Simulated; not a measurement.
Basis sets compared for Co(tmeda)(acac)2 (C₁₆H₃₀CoN₂O₄). Charge 0, multiplicity 4. Geometry PBE-D4/def2-SVP. The program on 2 threads of AMD EPYC 7R13 on a shared host and a share (18 GiB) of an NVIDIA H100 80GB HBM3; times are rough, and most runs start from earlier orbitals.

Cartesian coordinates in Å:
```
Co 0.064 -0.101 -0.146
N -0.567 -1.862 -1.373
C -0.370 -3.087 -0.590
C -1.979 -1.731 -1.754
C 0.320 -1.801 -2.546
C 1.754 -1.443 -2.161
N 1.837 -0.125 -1.510
C 1.718 0.978 -2.470
C 3.074 0.018 -0.731
H -0.650 -3.995 -1.179
H -0.998 -3.039 0.320
H 0.680 -3.172 -0.255
H -2.315 -2.585 -2.392
H -2.122 -0.774 -2.287
H -2.592 -1.696 -0.833
H -0.088 -1.031 -3.231
H 0.316 -2.766 -3.111
H 2.407 -1.492 -3.068
H 2.148 -2.192 -1.445
H 2.574 0.985 -3.188
H 1.702 1.936 -1.918
H 0.767 0.908 -3.028
H 3.979 -0.019 -1.385
H 3.045 0.986 -0.196
H 3.117 -0.784 0.028
O -1.551 -0.301 1.075
C -1.472 -0.478 2.336
C -2.738 -0.189 3.121
C -0.315 -0.919 3.029
C 0.911 -1.277 2.418
C 2.048 -1.781 3.287
O 1.156 -1.227 1.163
H -2.636 -0.385 4.205
H -3.022 0.873 2.968
H -3.573 -0.798 2.717
H -0.388 -1.029 4.120
H 1.767 -1.893 4.351
H 2.900 -1.073 3.214
H 2.409 -2.755 2.900
O -1.055 1.068 -1.393
C -1.510 2.216 -1.058
C -2.655 2.739 -1.904
C -1.022 3.012 0.007
C 0.069 2.670 0.847
C 0.520 3.653 1.910
O 0.730 1.580 0.785
H -2.962 3.767 -1.636
H -2.370 2.709 -2.976
H -3.529 2.063 -1.789
H -1.502 3.987 0.170
H -0.058 4.596 1.908
H 1.596 3.884 1.769
H 0.430 3.172 2.906
```

The 6-31G sets use Cartesian d functions. B3LYP takes the VWN-RPA correlation. Single mean-field runs in def2-SVP, def2-TZVP are fitted with def2-universal-jkfit. The order of the spin states hangs on the level: the doublet lies 0.06 eV below the quartet at PBE-D4/def2-TZVP, but 2.31 eV above it at HF/6-31G. The doublet is doubtful at HF/6-31G (⟨S²⟩ 1.31, where a pure state has 0.75).

Binding counts from free atoms (Co quartet, N quartet, C triplet, H doublet, O triplet) in the same basis, without a counterpoise term.

| level | functions | energy (Eh) | HOMO (eV) | LUMO (eV) | binding per atom (eV) | wall time |
| --- | --- | --- | --- | --- | --- | --- |
| HF/6-31G | 287 | -2412.6305 | -8.06 | 3.37 | 2.95 | 18 s |
| PBE-D4/def2-SVP | 489 | -2418.6758 | -3.17 | -2.41 | 4.54 | 18 s |
| B3LYP-D4/6-31G | 287 | -2420.7547 | -4.61 | -0.54 | 4.26 | 27 s |
| PBE0-D4/def2-SVP | 489 | -2418.7789 | -5.58 | -0.51 | 4.44 | 35 s |

**Question.** Estimate the rows for HF/def2-TZVP, PBE-D4/def2-TZVP (with forces), B3LYP-D4/def2-TZVP, PBE0-D4/def2-TZVP.

**Answer.** 
| level | functions | energy (Eh) | HOMO (eV) | LUMO (eV) | binding per atom (eV) | wall time |
| --- | --- | --- | --- | --- | --- | --- |
| HF/def2-TZVP | 907 | -2413.6117 | -8.22 | 3.19 | 3.12 | 23 s |
| PBE-D4/def2-TZVP (with forces) | 907 | -2419.9951 | -3.41 | -2.68 | – | 19 s |
| B3LYP-D4/def2-TZVP | 907 | -2421.6212 | -5.35 | -0.90 | 4.34 | 33 s |
| PBE0-D4/def2-TZVP | 907 | -2420.0762 | -5.68 | -0.66 | 4.37 | 23 s |
